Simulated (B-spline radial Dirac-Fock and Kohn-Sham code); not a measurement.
**Form factor and incoherent scattering function of Bi⁺**

System: Bi⁺, [Xe] 4f14 5d10 6s1 6p3 (not the ground configuration).

Input file task.json (cfg lists n, l and occupation; rrms is the nuclear radius in fm):

```json
{"items": [{
  "Z": 83,
  "q": 1,
  "cfg": [[1, 0, 2], [2, 0, 2], [2, 1, 6], [3, 0, 2], [3, 1, 6], [3, 2, 10], [4, 0, 2], [4, 1, 6], [4, 2, 10], [4, 3, 14], [5, 0, 2], [5, 1, 6], [5, 2, 10], [6, 0, 1], [6, 1, 3]],
  "A": 209,
  "rrms": 5.5211,
  "do": ["scatter"],
  "s": [0.0, 0.05, 0.1, 0.15, 0.2, 0.25, 0.3, 0.35, 0.4, 0.45, 0.5, 0.6, 0.7, 0.8, 0.9, 1.0, 1.1, 1.2, 1.4, 1.6, 1.8, 2.0, 2.5, 3.0, 3.5, 4.0, 5.0, 6.0],
  "pz": [0, 0.1, 0.15, 0.21, 0.31, 0.45, 0.65, 0.95, 1.4, 2.0, 2.9, 4.3, 6.2, 9.0, 13.0, 19.0, 28.0, 41.0, 59.0, 86.0, 120.0],
  "hv_scatter": [2000, 5000, 20000, 30000, 100000, 200000, 500000, 1000000]
}]}
```

Command: `python xray_run.py task.json out`

These are calculated numbers from a radial finite-basis atomic code; the model is Dirac-Fock densities. f₀ is the Fourier transform of the spherical electron density, S the Waller-Hartree incoherent function, and s = sin θ/λ.

```csv
s (Å⁻¹),f₀,S
0,82.000,0.000
0.05,80.869,1.352
0.1,77.941,4.237
0.15,74.141,7.207
0.2,70.148,9.953
0.25,66.245,12.488
0.3,62.507,14.837
0.35,58.958,17.065
0.4,55.623,19.231
0.45,52.525,21.356
0.5,49.671,23.433
0.6,44.672,27.384
0.7,40.473,30.969
0.8,36.865,34.117
0.9,33.679,36.838
1,30.811,39.218
1.1,28.217,41.355
1.2,25.882,43.324
1.4,21.991,46.916
1.6,19.091,50.160
1.8,17.011,53.119
2,15.507,55.806
2.5,12.897,61.268
3,10.690,65.103
3.5,8.701,67.859
4,7.142,69.975
5,5.350,73.079
6,4.505,75.229
```

f₀ starts at the number of electrons, 82, and has fallen to half at s ≈ 0.69 Å⁻¹. The sum of ⟨r²⟩ over the electrons is 63.89 bohr².
